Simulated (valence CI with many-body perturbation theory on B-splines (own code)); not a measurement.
## E1 transitions of Lv³⁵⁺

Computed by relativistic CI+MBPT: three valence electrons over a frozen Dirac-Fock core [Xe] 4f14 5d10, a basis of 7 s, 7 p, 7 d, 7 f, 4 g, 2 h functions for each j, with the one-electron correlation potential Σ1 (screened to all orders), the two-electron term Σ2, the three-electron term Σ3, Breit, model QED; selected single and double excitations, second order for the rest, scaled by the run's own slope (own B-spline code, finite nucleus).

No measured spectrum was set against this ion. As an estimate, large intervals hold to a few tenths of a per cent, small ones and those within an open d or f shell to about a per cent. Excitations out of the core, of the other parity, are not computed and may begin above about 176 eV (a cautious bound); beyond it only levels of the ground parity were kept, without lifetimes. The start configuration was taken from a lighter ion of the sequence.

Lines 101 to 150 of 591 in falling wavelength, among levels below 176.41 eV, chosen from the strongest by gf and those to the six lowest levels. Wavelengths and rates use the calculated energies. Electric multipoles are in the length gauge, E1 and E2 with the static RPA response of the core. Weak lines are less certain than strong ones. Lines between different terms over intervals too small for the method are left out, as are lines whose strength nearly cancels.

Levels are named by their leading jj configuration (3d3/2^4 stands for four electrons in 3d with j = 3/2), which in mixed levels can hold well under half, so a name can repeat and another be missing. Letters in brackets count levels of one name in rising energy.

| λ vac (nm) | Upper | Lower | A (s⁻¹) | S (a.u.) |
| --- | --- | --- | --- | --- |
| 22.86 | (5f5/2 6s 6p1/2) J=7/2 | (5f5/2 6s^2) J=5/2 | 9.77e+09 | 4.61e-01 |
| 22.76 | (5f5/2 5f7/2 6p1/2) J=1/2 | (5f5/2 5f7/2 6s) J=1/2 | 2.36e+09 | 2.75e-02 |
| 22.76 | (5f5/2 5f7/2 6p1/2) J=9/2 [a] | (5f5/2 5f7/2 6s) J=7/2 [b] | 2.47e+09 | 1.44e-01 |
| 22.74 | (5f5/2 5f7/2 6p1/2) J=3/2 [a] | (5f5/2 5f7/2 6s) J=3/2 [b] | 4.42e+07 | 1.03e-03 |
| 22.62 | (5f5/2^2 6p1/2) J=9/2 | (5f5/2^2 6s) J=9/2 | 7.97e+09 | 4.56e-01 |
| 22.57 | (5f7/2 6s 6p1/2) J=9/2 | (5f7/2 6s^2) J=7/2 | 1.00e+10 | 5.68e-01 |
| 22.52 | (5f5/2 5f7/2 6p1/2) J=7/2 [a] | (5f5/2 5f7/2 6s) J=7/2 [b] | 2.44e+07 | 1.10e-03 |
| 22.50 | (5f5/2 5f7/2 6p1/2) J=11/2 [a] | (5f5/2 5f7/2 6s) J=9/2 [b] | 3.57e+09 | 2.41e-01 |
| 22.49 | (5f5/2 6s 6p1/2) J=3/2 | (5f5/2 6s^2) J=5/2 | 9.93e+09 | 2.23e-01 |
| 22.47 | (5f5/2 5f7/2 6p1/2) J=7/2 [b] | (5f5/2 5f7/2 6s) J=5/2 [b] | 4.10e+08 | 1.84e-02 |
| 22.47 | (5f5/2 5f7/2 6p1/2) J=9/2 [a] | (5f5/2 5f7/2 6s) J=9/2 [b] | 2.87e+07 | 1.60e-03 |
| 22.44 | (5f5/2 6s 6p1/2) J=5/2 [b] | (5f5/2 6s^2) J=5/2 | 1.02e+10 | 3.43e-01 |
| 22.32 | (5f7/2 6s 6p1/2) J=5/2 | (5f7/2 6s^2) J=7/2 | 1.04e+10 | 3.44e-01 |
| 22.30 | (5f7/2 6s 6p1/2) J=7/2 [b] | (5f7/2 6s^2) J=7/2 | 1.10e+10 | 4.79e-01 |
| 22.29 | (5f5/2^2 6p1/2) J=5/2 | (5f5/2^2 6s) J=5/2 | 9.10e+09 | 2.98e-01 |
| 22.28 | (5f5/2 5f7/2 6p1/2) J=5/2 [a] | (5f5/2 5f7/2 6s) J=7/2 [b] | 4.65e+09 | 1.52e-01 |
| 22.27 | (5f5/2 5f7/2 6p1/2) J=7/2 [a] | (5f5/2 5f7/2 6s) J=5/2 [a] | 5.22e+09 | 2.28e-01 |
| 22.27 | (5f5/2 5f7/2 6p1/2) J=1/2 | (5f5/2 5f7/2 6s) J=3/2 [b] | 1.16e+10 | 1.27e-01 |
| 22.26 | (5f7/2^2 6p1/2) J=11/2 | (5f7/2^2 6s) J=11/2 | 6.13e+09 | 4.01e-01 |
| 22.25 | (5f5/2 5f7/2 6p1/2) J=7/2 [a] | (5f5/2 5f7/2 6s) J=9/2 [b] | 4.99e+09 | 2.17e-01 |
| 22.17 | (5f7/2^2 6p1/2) J=7/2 | (5f7/2^2 6s) J=7/2 | 5.12e+09 | 2.20e-01 |
| 22.17 | (5f5/2 5f7/2 6p1/2) J=5/2 [b] | (5f5/2 5f7/2 6s) J=3/2 [b] | 3.33e+09 | 1.08e-01 |
| 22.14 | (5f5/2 5f7/2 6p1/2) J=13/2 | (5f5/2 5f7/2 6s) J=11/2 [b] | 1.15e+10 | 8.63e-01 |
| 22.09 | (5f5/2^2 6p1/2) J=9/2 | (5f5/2^2 6s) J=7/2 | 1.21e+10 | 6.44e-01 |
| 22.06 | (5f5/2 5f7/2 6p1/2) J=3/2 [a] | (5f5/2 5f7/2 6s) J=5/2 [b] | 1.32e+10 | 2.80e-01 |
| 22.06 | (5f5/2 5f7/2 6p1/2) J=3/2 [a] | (5f5/2 5f7/2 6s) J=3/2 [a] | 4.89e+09 | 1.04e-01 |
| 22.04 | (5f7/2^2 6p1/2) J=3/2 | (5f7/2^2 6s) J=3/2 | 3.61e+09 | 7.62e-02 |
| 22.04 | (5f5/2 5f7/2 6p1/2) J=5/2 [a] | (5f5/2 5f7/2 6s) J=5/2 [a] | 5.23e+09 | 1.66e-01 |
| 22.04 | (5f5/2 5f7/2 6p1/2) J=9/2 [a] | (5f5/2 5f7/2 6s) J=7/2 [a] | 1.11e+09 | 5.89e-02 |
| 21.94 | (5f5/2 5f7/2 6p1/2) J=9/2 [b] | (5f5/2 5f7/2 6s) J=7/2 [b] | 5.42e+09 | 2.82e-01 |
| 21.91 | (5f5/2^2 6p1/2) J=5/2 | (5f5/2^2 6s) J=3/2 | 1.16e+10 | 3.61e-01 |
| 21.90 | (5f5/2 5f7/2 6p1/2) J=11/2 [a] | (5f5/2 5f7/2 6s) J=9/2 [a] | 7.99e+09 | 4.97e-01 |
| 21.90 | (5f5/2^2 6p1/2) J=1/2 | (5f5/2^2 6s) J=1/2 | 2.10e+10 | 2.18e-01 |
| 21.88 | (5f5/2 5f7/2 6p1/2) J=9/2 [a] | (5f5/2 5f7/2 6s) J=9/2 [a] | 7.05e+09 | 3.64e-01 |
| 21.87 | (5f5/2 5f7/2 6p1/2) J=3/2 [b] | (5f5/2 5f7/2 6s) J=1/2 | 7.47e+09 | 1.54e-01 |
| 21.86 | (5f7/2^2 6p1/2) J=5/2 | (5f7/2^2 6s) J=3/2 | 1.14e+10 | 3.51e-01 |
| 21.83 | (5f7/2^2 6p1/2) J=9/2 | (5f7/2^2 6s) J=7/2 | 1.23e+10 | 6.30e-01 |
| 21.82 | (5f5/2 5f7/2 6p1/2) J=7/2 [a] | (5f5/2 5f7/2 6s) J=7/2 [a] | 7.52e+09 | 3.08e-01 |
| 21.82 | (5f7/2^2 6p1/2) J=13/2 | (5f7/2^2 6s) J=11/2 | 1.22e+10 | 8.73e-01 |
| 21.78 | (5f5/2 5f7/2 6p1/2) J=13/2 | (5f5/2 5f7/2 6s) J=13/2 | 9.01e+09 | 6.44e-01 |
| 21.78 | (5f5/2 5f7/2 6p1/2) J=11/2 [a] | (5f5/2 5f7/2 6s) J=11/2 [a] | 8.81e+09 | 5.39e-01 |
| 21.78 | (5f5/2 5f7/2 6p1/2) J=11/2 [b] | (5f5/2 5f7/2 6s) J=11/2 [b] | 6.82e+09 | 4.17e-01 |
| 21.77 | (5f7/2^2 6p1/2) J=1/2 | (5f7/2^2 6s) J=1/2 | 2.11e+10 | 2.15e-01 |
| 21.75 | (5f5/2 5f7/2 6p1/2) J=9/2 [a] | (5f5/2 5f7/2 6s) J=11/2 [a] | 1.03e+10 | 5.26e-01 |
| 21.70 | (5f5/2^2 6p1/2) J=3/2 | (5f5/2^2 6s) J=5/2 | 1.76e+10 | 3.54e-01 |
| 21.68 | (5f5/2 5f7/2 6p1/2) J=9/2 [b] | (5f5/2 5f7/2 6s) J=9/2 [b] | 7.95e+09 | 4.00e-01 |
| 21.68 | (5f5/2 5f7/2 6p1/2) J=7/2 [b] | (5f5/2 5f7/2 6s) J=7/2 [b] | 6.66e+09 | 2.68e-01 |
| 21.66 | (5f5/2 5f7/2 6p1/2) J=7/2 [a] | (5f5/2 5f7/2 6s) J=9/2 [a] | 2.39e+09 | 9.59e-02 |
| 21.62 | (5f5/2 5f7/2 6p1/2) J=1/2 | (5f5/2 5f7/2 6s) J=3/2 [a] | 6.75e+09 | 6.73e-02 |
| 21.61 | (5f7/2^2 6p1/2) J=11/2 | (5f7/2^2 6s) J=13/2 | 1.56e+10 | 9.31e-01 |

The run behind this took 1.8 min on one thread of Intel Xeon at 2.3 GHz. The host was shared with other jobs, which can slow a run.
